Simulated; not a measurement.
Results of a calculation; reference values are marked as such.
No30+, configuration [Xe] 4f14 5d4. Code: a radial shooting solver on a logarithmic mesh with Libxc functionals. Model: non-relativistic Kohn-Sham, PBE, spin-polarised, spherical densities, point nucleus; open shells are filled with parallel spins first (spin-orbit coupling, left out, can overturn this in heavy ions); relativity is left out, which matters for an element this heavy.

Normalised radial functions P(r) = r R(r), r in bohr:

```
   r/bohr * 5s up (the largest magnitude, 1.63, reaches the edge; | marks zero)
 0.002097                             |  *
 0.002384                             |  *
 0.002731                             |  *
 0.003104                             |   *
 0.003556                             |   *
 0.004042                             |   *
  0.00463                             |    *
 0.005263                             |    *
 0.005981                             |    *
 0.006853                             |    *
 0.007788                             |    *
 0.008923                             |    *
  0.01014                             |    *
  0.01162                             |   *
  0.01321                             |  *
  0.01513                             | *
   0.0172                             |*
  0.01954                            *|
  0.02239                           * |
  0.02545                         *   |
  0.02916                       *     |
  0.03314                      *      |
  0.03796                     *       |
  0.04315                     *       |
  0.04943                      *      |
  0.05618                        *    |
  0.06386                           * |
  0.07316                             | *
  0.08315                             |     *
  0.09526                             |         *
   0.1083                             |           *
    0.124                             |          *
    0.141                             |       *
   0.1615                             | *
   0.1836                        *    |
   0.2086                  *          |
    0.239             *               |
   0.2717             *               |
   0.3113                  *          |
   0.3538                          *  |
   0.4053                             |       *
   0.4606                             |                 *
   0.5278                             |                        *
   0.5998                             |                          *
   0.6817                             |                       *
    0.781                             |                  *
   0.8877                             |           *
    1.017                             |      *
    1.156                             |  *
    1.324                             |*
    1.505                             *
    1.724                             *
     1.96                             *
```

5s up: eigenvalue -1101.4 eV, 4 radial nodes at r = 0.0187, 0.0691, 0.169, 0.367 bohr, <r> = 0.597 bohr, 90 % of the charge inside 0.829 bohr.

Time and hardware: the calculation behind this took 0.19 s (wall time) on one thread (processor not recorded).
